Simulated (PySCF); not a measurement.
AsF2GaH4O, neutral, multiplicity 1. Atoms are numbered in the order given.

```xyz
9

Ga     0.0249     0.5287     0.7790
F      1.7547     0.2529     0.9370
F     -1.0146    -0.4634     1.7967
O     -0.5428     2.1508     0.3080
H     -1.4178     2.3447     0.6602
As    -0.0490    -0.9112    -1.3914
H      0.4560    -2.3245    -1.2648
H      0.8098    -0.4644    -2.5456
H     -1.3226    -1.1902    -2.1492
```

Geometry: PBE0-D3(BJ)/def2-SVP. The values are those of a single conformer.

The numbers are results of PySCF with PBE/def2-TZVP, not measurements.

Atomic charges (e):

| atom | meta-Löwdin | Mulliken | Löwdin |
|---|---|---|---|
| Ga1 | 1.02 | 0.67 | -0.33 |
| F2 | -0.50 | -0.36 | -0.10 |
| F3 | -0.50 | -0.36 | -0.11 |
| O4 | -0.70 | -0.51 | -0.18 |
| H5 | 0.34 | 0.31 | 0.17 |
| As6 | 0.21 | -0.07 | 0.53 |
| H7 | 0.05 | 0.11 | 0.01 |
| H8 | 0.04 | 0.11 | 0.01 |
| H9 | 0.04 | 0.10 | 0.00 |
